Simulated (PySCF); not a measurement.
Here is a job for PySCF.
```python
from pyscf import gto, scf, dft

mol = gto.M(
    atom='''
N    -0.000889    0.002201    0.110024
H     0.015877    0.938466   -0.275490
H     0.812490   -0.488757   -0.240501
H    -0.822147   -0.465118   -0.254176
''',
    basis='sto-3g',
    charge=0,
    spin=0,
    verbose=3,
)

mf = dft.RKS(mol)
mf.xc = 'm06l'
mf.kernel()
mf.analyze()
```

Problem. What does this run give for the total energy, dipole moment, HOMO energy, number of basis functions, HOMO-LUMO gap, nuclear repulsion energy?

Solution. 
| Quantity | Result |
|---|---|
| total energy | -55.7694 Eh |
| dipole moment | 1.79 D |
| HOMO energy | -2.38 eV |
| number of basis functions | 8 |
| HOMO-LUMO gap | 12.11 eV |
| nuclear repulsion energy | 11.9448 Eh |
